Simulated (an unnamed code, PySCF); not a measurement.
The PySCF input:
```python
from pyscf import gto, scf, mp

mol = gto.Mole()
mol.atom = '''
    C     1.16148178    1.07440931   -0.01354193
    C     0.58090193   -0.37898641    0.11992827
    O     0.95245009   -1.03689518    1.18436146
    C    -0.99023775   -0.23630440    0.04919814
    O    -1.46724584    0.33697079   -1.17264370
    H     0.90045085    1.65004019    0.87414380
    H     2.24706218    1.02474447   -0.08483372
    H     0.76101945    1.56673367   -0.89947361
    H     0.85550716   -0.89054420   -0.87139428
    H    -1.31548879    0.37882895    0.90120237
    H    -1.41362368   -1.24223813    0.17707521
    H    -2.42943692    0.35711934   -1.12396889
'''
mol.basis = 'def2-svp'
mol.charge = -1
mol.verbose = 3
mol.build()

mf = scf.RHF(mol)
mf.kernel()

pt = mp.MP2(mf, frozen=5)
pt.kernel()
print('E(MP2) = %.10f' % pt.e_tot)
```

Problem. Convert this to an input for the unnamed code.

Solution. This is not unique; one that fits is 
Unnamed-code input:
```yaml
crystal:
  periodic: [false, false, false]
  atoms:
    - {symbol: C, position_ang: [1.16148178, 1.07440931, -0.01354193]}
    - {symbol: C, position_ang: [0.58090193, -0.37898641, 0.11992827]}
    - {symbol: O, position_ang: [0.95245009, -1.03689518, 1.18436146]}
    - {symbol: C, position_ang: [-0.99023775, -0.23630440, 0.04919814]}
    - {symbol: O, position_ang: [-1.46724584, 0.33697079, -1.17264370]}
    - {symbol: H, position_ang: [0.90045085, 1.65004019, 0.87414380]}
    - {symbol: H, position_ang: [2.24706218, 1.02474447, -0.08483372]}
    - {symbol: H, position_ang: [0.76101945, 1.56673367, -0.89947361]}
    - {symbol: H, position_ang: [0.85550716, -0.89054420, -0.87139428]}
    - {symbol: H, position_ang: [-1.31548879, 0.37882895, 0.90120237]}
    - {symbol: H, position_ang: [-1.41362368, -1.24223813, 0.17707521]}
    - {symbol: H, position_ang: [-2.42943692, 0.35711934, -1.12396889]}
basis:
  gaussian:
    orbitals: def2-SVP
total_charge: -1
magnetization: {spin_polarized: false}
correlation: {method: mp2, electrons: outside_noble_gas}
accuracy: high
```

Both were run: PySCF gave -267.934778 Eh and the unnamed code -267.934778 Eh, 0.000 mEh apart.
